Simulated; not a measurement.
Gas-phase electronic energies from the program, PBE0-D4/def2-TZVP geometries. CCSD(T)/CBS adds triple-zeta CCSD(T) − MP2 to the extrapolated MP2 energy (def2 sets, frozen cores). DFT in def2-TZVPP. B3LYP here is the variant with VWN-RPA as its local correlation; programs differ in this. Each species was taken in one conformer, which may not be the lowest.

`BN(C)[SiH2]F` + `C[SiH2]N` → `C[SiH2]N[SiH2]F` + `BNC`  (ligand exchange at the Si–N bond)

```json
{"level": "PBE-D4", "ΔE (kJ/mol)": "-33.6", "difference from CCSD(T)/CBS": "-3.6"}
{"level": "PBE0-D4", "ΔE (kJ/mol)": "-33.2", "difference from CCSD(T)/CBS": "-3.2"}
{"level": "ωB97X-V", "ΔE (kJ/mol)": "-31.2", "difference from CCSD(T)/CBS": "-1.2"}
{"level": "ωB97M-V", "ΔE (kJ/mol)": "-31.3", "difference from CCSD(T)/CBS": "-1.3"}
{"level": "r2SCAN", "ΔE (kJ/mol)": "-32.8", "difference from CCSD(T)/CBS": "-2.8"}
{"level": "B3LYP", "ΔE (kJ/mol)": "-34.4", "difference from CCSD(T)/CBS": "-4.4"}
{"level": "CCSD(T)/def2-TZVPP", "ΔE (kJ/mol)": "-30.4", "difference from CCSD(T)/CBS": "-0.4"}
{"level": "MP2/def2-QZVPP", "ΔE (kJ/mol)": "-28.8", "difference from CCSD(T)/CBS": "1.2"}
{"level": "SCS-MP2/def2-QZVPP", "ΔE (kJ/mol)": "-29.6", "difference from CCSD(T)/CBS": "0.4"}
{"level": "CCSD/CBS(def2)", "ΔE (kJ/mol)": "-30.5", "difference from CCSD(T)/CBS": "-0.5"}
{"level": "CCSD(T)/CBS", "ΔE (kJ/mol)": "-30.0", "difference from CCSD(T)/CBS": "0"}
```

Largest T1 diagnostic among the species: 0.012.

CCSD(T)/CBS has its own doubt, a few kJ/mol and more with outer-core shells, so smaller differences from it don't rank the levels.

Wall times of runs on species here (9 to 13 atoms): PBE-D4/def2-TZVPP single point (4 runs), 0.9 to 3.3 s each; wB97X-V/def2-TZVPP single point (4 runs), 2.5 to 11 s each; MP2/def2-QZVPP single point (4 runs), 4.6 to 31 s each; CCSD(T)/def2-TZVPP single point (4 runs), 10 s to 4.8 min each. They ran on 2 to 4 threads of Arm Neoverse V1 or Arm Neoverse V2 (where recorded). Some hosts were shared, and the program was a development build.
